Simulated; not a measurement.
Values are calculated unless marked as measured or tabulated.
The mean radii <r> (bohr) of the occupied orbitals of an atom or ion are listed with their occupations. Level of theory: Dirac Kohn-Sham, BLYP, spin-unpolarised, spherical densities, finite nucleus; Fermi nuclear charge, rms radius of each element as measured or else 0.836 A^(1/3) + 0.57 fm (a radial shooting solver on a logarithmic mesh with Libxc functionals).

orbital  occ.      <r>
1s1/2       2  0.01162
2s1/2       2  0.04784
2p1/2       2  0.03804
2p3/2       4  0.04974
3s1/2       2   0.1253
3p1/2       2   0.1168
3p3/2       4   0.1377
3d3/2       4   0.1180
3d5/2       6   0.1240
4s1/2       2   0.2700
4p1/2       2   0.2666
4p3/2       4   0.3060
4d3/2       4   0.2991
4d5/2       6   0.3103
4f5/2       6   0.2921
4f7/2       8   0.2974
5s1/2       2   0.5461
5p1/2       2   0.5609
5p3/2       4   0.6433
5d3/2       4   0.6995
5d5/2       6   0.7274
6s1/2       2    1.198
6p1/2       2    1.328
6p3/2       4    1.609
5f5/2       6    1.003
5f7/2       7    1.039
7s1/2       2    3.399
7p1/2       1    4.569

Name the element and its charge. Open shells, if any, fill j = l - 1/2 first.

Answer. Z = 102, nobelium, charge 0: No in [Rn] 5f13 7s2 7p1. The 1s radius gives Z: for a bare nucleus <r> = (2 gamma + 1)/(2Z) with gamma = sqrt(1 - (Z/c)^2), 0.01145 bohr for Z = 102, and screening makes it slightly larger (0.01162 here). The occupations add up to 102, and the charge is Z minus that.

Cost: the run behind this needed 0.22 s on one thread (processor not recorded).
